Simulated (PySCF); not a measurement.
Species: C₂H₃F₃O₂S.
Z-matrix (Å and degrees, PBE0-D3(BJ)/def2-SVP geometry), rows numbered from 1:
```
C 
S   1  1.7767
O   2  1.4522  1  109.06
O   2  1.4521  1  109.32  3   136.65
C   2  1.8671  1  101.70  3  -111.80
F   5  1.3147  2  108.81  1   174.36
F   5  1.3255  2  109.87  1    54.14
F   5  1.3230  2  109.63  1   -65.51
H   1  1.0967  2  109.11  3    50.38
H   1  1.0988  2  104.53  3   -67.92
H   1  1.0968  2  109.22  3   173.71
```

Linear response at CAM-B3LYP/def2-SVPD (PySCF, frozen core in the response, non-relativistic).

Static isotropic polarisability: 55.05 au (8.16 Å³), principal values 53.5, 54.2, 57.5 au.

Question: What is the polarisability at 1064 nm and at the sodium D line?

Answer: 55.36 au at 1064 nm (+0.6 %), 56.09 au at 589.3 nm (+1.9 %). The rise at 589.3 nm is 3.33 times that at 1064 nm; a pure ω² law gives 3.26. The lowest singlet lies at 157 nm, shorter than both wavelengths.

Question: What is the isotropic C6 coefficient between two such molecules, C6 = (3/π)∫α(iω)² dω?

Answer: 1540 au (Eh·bohr⁶) by a ten-point quadrature over imaginary frequencies, which is 920 eV·Å⁶ or 88.8 J·nm⁶/mol.

Question: Which effective excitation energy ω̄ makes London's formula C6 = (3/4)α²ω̄ exact here?

Answer: ω̄ = 4·C6/(3α²) = 0.678 Eh = 18.4 eV. A one-pole form α(ω) = α/(1 − ω²/ω̄²) fitted to the 1064 nm value gives 15.5 eV. London's choice of the ionisation energy (11.63 eV, ΔSCF at the same level) gives C6 = 972 au, 37 % too low.

Question: What does −C6/R⁶ come to at R = 8 Å between centres?

Answer: -340 J/mol. This is the leading, orientation-averaged term; C8 and higher terms are left out.

Question: How many electrons N does the Slater–Kirkwood formula C6 = (3/4)·√N·α^(3/2) need to give this C6?

Answer: N = (4·C6/3)²/α³ = 25.3; the species has 74 electrons in all.

Question: What molar refraction at the D line follows from R = (4π/3)·N_A·α′, with α′ the polarisability volume?

Answer: α′ = 8.31 Å³ gives R = 20.97 cm³/mol, for isolated, non-vibrating species.

Question: How anisotropic is the static polarisability, by Δα² = ½[(α1 − α2)² + (α2 − α3)² + (α3 − α1)²]?

Answer: Δα = 3.7 au, or 0.07 of the isotropic value.

Question: The lowest 6 singlets have (eV, f): 7.87, 0.001; 8.37, 0.014; 8.72, 0.005; 8.77, 0.082; 8.89, 0.003; 8.98, 0.044. What share of the static polarisability do they carry in the sum over states α = Σ f/ω²?

Answer: 1.42 au, 2.6 % of α; the largest term, 0.79 au, is that of the state at 8.77 eV. Their oscillator strengths add up to 0.15. Higher states carry the rest.

Cost: about 1.7 min of CPU time on one thread; the machine was shared, so the figure is rough. This is the whole response run at CAM-B3LYP/def2-SVPD, SCF included.
